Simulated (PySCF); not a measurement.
Zr(C5H4Me)H3, C6H10Zr (singlet state).
Geometry (PBE0-D3(BJ)/def2-SVP, Å), atoms numbered from 1 in this order:
```xyz
17
C6H10Zr angstrom
Zr    -0.2994   -0.4389   -1.5740
C      0.3591    0.5048    0.6229
C      1.2480    1.7043    0.6674
C     -1.0609    0.5105    0.5780
C     -1.5077   -0.8342    0.5320
C     -0.3725   -1.6763    0.5547
C      0.7797   -0.8512    0.6092
H      2.2179    1.4991    0.1926
H      1.4397    2.0016    1.7114
H      0.7872    2.5633    0.1584
H     -1.6917    1.3976    0.5809
H     -2.5440   -1.1645    0.4625
H     -0.3866   -2.7645    0.5139
H      1.8145   -1.1892    0.6345
H      1.5218   -0.4485   -1.9782
H     -1.1460    1.1572   -2.0399
H     -1.1876   -1.9716   -2.1661
```

NICS = −σ at a ghost point: NICS(0) at the centroid of the ring atoms, NICS(1) 1 Å to either side along the normal of their mean plane, zz for the tensor component along that normal. Level: GIAO PBE0/pcSseg-1 (def2-TZVP on Zr) (PySCF, non-relativistic apart from core potentials, gas phase) on the PBE0-D3(BJ)/def2-SVP geometry, one conformer. Atoms past krypton carry core potentials. Spin–orbit coupling is left out although an atom past zinc is present.

Ring bond lengths (Å), with Mayer bond orders in brackets: C2–C4 1.421 (1.21), C4–C5 1.418 (1.22), C5–C6 1.414 (1.24), C6–C7 1.418 (1.22), C7–C2 1.420 (1.21).

Problem. Give the NICS values of each ring in ppm.

Solution. 
| ring | type | NICS(0) | NICS(1), two faces | NICS(1)zz, two faces | rms pucker (Å) | centre to ring atoms, mean (Å) |
| --- | --- | --- | --- | --- | --- | --- |
| C2–C4–C5–C6–C7 | 5-membered carbocycle | -20.5 | -11.8 / -22.8 | -23.7 / 26.0 | 0.00 | 1.21 |

Problem. What can be read from them?

Solution. 
- C2–C4–C5–C6–C7: mean NICS(1)zz 1.1 ppm, near zero. C2, C4, C5, C6, C7 have four or more neighbours, so the value isn't read as a sign of a π ring current. The two faces differ by 49.7 ppm, so no symmetry operation interchanges them.

Problem. At the second NICS(1) probe listed for ring C2–C4–C5–C6–C7, 1 Å off the ring, what do the in-plane components average?

Solution. The isotropic value is a third of the trace: (3 × -22.8 − (26.0))/2 = -47.2 ppm.

Problem. How shielded are the nuclei of the rings and their hydrogens (means over atoms taken as equivalent)?

Solution. 
| atoms | environment | σ isotropic (ppm) |
| --- | --- | --- |
| C2 | carbon bonded to 3 C and Zr | 45.3 |
| C4 (×2) | carbon bonded to 2 C, Zr and H | 76.3 |
| C5 (×2) | carbon bonded to 2 C, Zr and H | 66.1 |
| H11 (×2) | hydrogen on carbon | 24.50 |
| H12 (×2) | hydrogen on carbon | 24.79 |

Problem. How do the values depend on the level or the medium?

Solution. 
```tsv
level	NICS(0), C2–C4–C5–C6–C7	mean NICS(1)zz, C2–C4–C5–C6–C7
PBE0/pcSseg-1 (def2-TZVP on Zr), gas	-20.5	1.1
wB97X-D/pcSseg-1 (def2-TZVP on Zr), gas	-20.2	0.7
```

The geometry is the same throughout.

Hardware: one thread, Arm Neoverse V1 (aarch64) (shared host). Cost: 40 s (with the writing of density and orbital grids), 1.1 GiB resident at most. This is the whole shielding run at PBE0/pcSseg-1 (def2-TZVP on Zr), SCF included.
